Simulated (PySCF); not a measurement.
**A run with a changed setting**

The sound run of [Lu(COT)2]− (singlet in the valence; each metal's 4f electrons, 14 of them, lie in its core potential, out of spins and levels) uses PySCF 2.14.0, RKS B3LYP, Lu lcecp-1-SVP with ECP60, C def2-SVP, H def2-SVP; non-relativistic Hamiltonian with scalar-relativistic core potentials where named; density fitting; no spin-orbit coupling, grid (50, 194), threshold 1e-8 and 55 cycles at the relaxed geometry. This run, with dm0 from free metal ions and neutral atoms, differs:

```python
mol = gto.M(atom='''
Lu     0.00000    -0.00000     0.00000
C      1.78737     0.48047     1.91688
C      0.92412     1.60361     1.91688
C     -0.48047     1.78737     1.91688
C     -1.60361     0.92412     1.91688
C     -1.78737    -0.48047     1.91688
C     -0.92412    -1.60361     1.91688
C      0.48047    -1.78737     1.91688
C      1.60361    -0.92412     1.91688
H      2.83956     0.76326     1.81018
H      1.46816     2.54758     1.81018
H     -0.76326     2.83956     1.81018
H     -2.54758     1.46816     1.81018
H     -2.83956    -0.76326     1.81018
H     -1.46816    -2.54758     1.81018
H      0.76326    -2.83956     1.81018
H      2.54758    -1.46816     1.81018
C      1.78737    -0.48047    -1.91688
C      0.92412    -1.60361    -1.91688
C     -0.48047    -1.78737    -1.91688
C     -1.60361    -0.92412    -1.91688
C     -1.78737     0.48047    -1.91688
C     -0.92412     1.60361    -1.91688
C      0.48047     1.78737    -1.91688
C      1.60361     0.92412    -1.91688
H      2.83956    -0.76326    -1.81018
H      1.46816    -2.54758    -1.81018
H     -0.76326    -2.83956    -1.81018
H     -2.54758    -1.46816    -1.81018
H     -2.83956     0.76326    -1.81018
H     -1.46816     2.54758    -1.81018
H      0.76326     2.83956    -1.81018
H      2.54758     1.46816    -1.81018''',
    basis={'Lu': 'lcecp-1-SVP', 'C': 'def2-SVP', 'H': 'def2-SVP'},
    ecp={'Lu': 'lcecp-1-SVP'},
    charge=-1, spin=0)
mf = dft.RKS(mol, xc='B3LYP')
mf.grids.atom_grid = (10, 14)  # f atoms: unpruned
mf = mf.density_fit()  # fitting sets: Lu AutoAux, C def2-universal-JKFIT, H def2-universal-JKFIT
mf.conv_tol = 1e-08; mf.max_cycle = 55
mf.kernel(dm0)
mf.nuc_grad_method().kernel()
```

What was changed, and how did it end?

The integration grid was changed. It converged in 9 cycles, -17.508 eV from the sound run, largest force component 4.25 eV/Å. These settings are unsound on purpose: the numbers aren't the compound's.
```
init E= -668.139511705211
cycle= 1 E= -659.57336363259  delta_E= 8.57  |g|= 0.351  |ddm|= 10.2
cycle= 2 E= -659.571628520748  delta_E= 0.00174  |g|= 0.34  |ddm|= 2.08
cycle= 3 E= -659.604172604397  delta_E= -0.0325  |g|= 0.0836  |ddm|= 1.11
cycle= 4 E= -659.60617521656  delta_E= -0.002  |g|= 0.0157  |ddm|= 0.209
cycle= 5 E= -659.606241675627  delta_E= -6.65e-05  |g|= 0.00377  |ddm|= 0.0416
...
cycle= 7 E= -659.606245998259  delta_E= -5.84e-07  |g|= 0.000227  |ddm|= 0.00552
cycle= 8 E= -659.606246020124  delta_E= -2.19e-08  |g|= 5.39e-05  |ddm|= 0.00162
cycle= 9 E= -659.606246021332  delta_E= -1.21e-09  |g|= 3e-05  |ddm|= 0.00049
Extra cycle  E= -659.606246021221  delta_E= 1.12e-10  |g|= 3.64e-05  |ddm|= 0.000107
converged SCF energy = -659.606246021221
```

Run from Python with OMP_NUM_THREADS=8; the lines above give its settings. Where DIIS fails, smearing, a level shift and second-order steps follow.
It took 35 s on 8 threads of Arm Neoverse V1, with other jobs on the host.

An lcecp potential fixes the number of 4f electrons, so in runs with it no electron can move into or out of that shell.
